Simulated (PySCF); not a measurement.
Species: `C[CH2][Ge@H]([CH3])[O]C`. The columns A, B, C and D hold Mulliken, IAO, Hirshfeld and ESP-fitted charges (e) of one PBE0/pcSseg-1 density (PySCF), in a shuffled order. Coordinates in Å (PBE0-D3(BJ)/def2-SVP); the density's dipole moment is (-0.74, -0.56, 1.01) D.

```tsv
atom	x	y	z	A	B	C	D
C1	-1.255	-1.643	-0.114	-0.065	-0.116	-0.289	-0.403
C2	-0.723	-0.782	1.025	-0.142	-0.151	-0.547	-0.517
Ge3	0.062	0.900	0.402	+0.705	+0.443	+0.811	+1.002
C4	-1.167	1.964	-0.654	-0.717	-0.202	-0.566	-0.688
O5	1.383	0.507	-0.745	-0.410	-0.255	-0.719	-0.613
C6	2.474	-0.253	-0.325	-0.164	-0.050	-0.025	-0.186
H7	-0.470	-1.853	-0.857	+0.029	+0.039	+0.127	+0.140
H8	-2.081	-1.146	-0.648	+0.029	+0.038	+0.119	+0.133
H9	-1.636	-2.612	0.247	+0.024	+0.039	+0.122	+0.139
H10	0.050	-1.321	1.598	+0.022	+0.035	+0.140	+0.141
H11	-1.519	-0.536	1.749	+0.028	+0.035	+0.139	+0.143
H12	0.672	1.695	1.585	-0.154	-0.083	-0.031	-0.125
H13	-2.049	2.244	-0.061	+0.176	+0.041	+0.137	+0.152
H14	-0.671	2.879	-1.007	+0.190	+0.046	+0.150	+0.161
H15	-1.496	1.388	-1.531	+0.179	+0.044	+0.146	+0.157
H16	3.040	0.227	0.499	+0.075	+0.028	+0.088	+0.112
H17	3.169	-0.380	-1.171	+0.109	+0.041	+0.115	+0.145
H18	2.188	-1.267	0.019	+0.087	+0.028	+0.084	+0.107
```

Task: Which column most likely holds the ESP-fitted charges?

Result: A. Σ q r misses the density's dipole by 0.03 D (A), 0.67 D (B), 1.39 D (D), 1.48 D (C). Charges fitted to the outside potential are the only set here that is tied to the molecule's multipoles.

Task: And the Hirshfeld charges?

Result: B. The mean sizes are 0.095 e (B), 0.184 e (A), 0.242 e (C), 0.281 e (D), and Hirshfeld charges are commonly the smallest of these schemes.

As computed, A = ESP-fitted, B = Hirshfeld, C = Mulliken, D = IAO. Hydrogens on carbon: ESP-fitted +0.02 to +0.19, Hirshfeld +0.03 to +0.05, Mulliken +0.08 to +0.15, IAO +0.11 to +0.16 e.

The ESP scheme is a least-squares fit of atom-centred charges to the potential on four shells outside the van der Waals surface, with the total charge fixed. The Hirshfeld scheme divides the density at each point in proportion to the densities of the neutral, spherically averaged free atoms.

Isolated species at its PBE0-D3(BJ)/def2-SVP geometry (one conformer only). The calculation is non-relativistic, for germanium too.

The values belong to the conformer `[CH3:1][CH2:2][Ge@H:3]([CH3:4])[O:5][CH3:6]`: C1–C2–Ge3–C4 56°, C2–Ge3–O5–C6 -60°.

Timing: the PBE0/pcSseg-1 NMR shielding run behind this (18 atoms in its input) took 63 s of wall time on one thread of Arm Neoverse N1, with a peak memory of 1 GiB. The host was shared, so the time is rough.
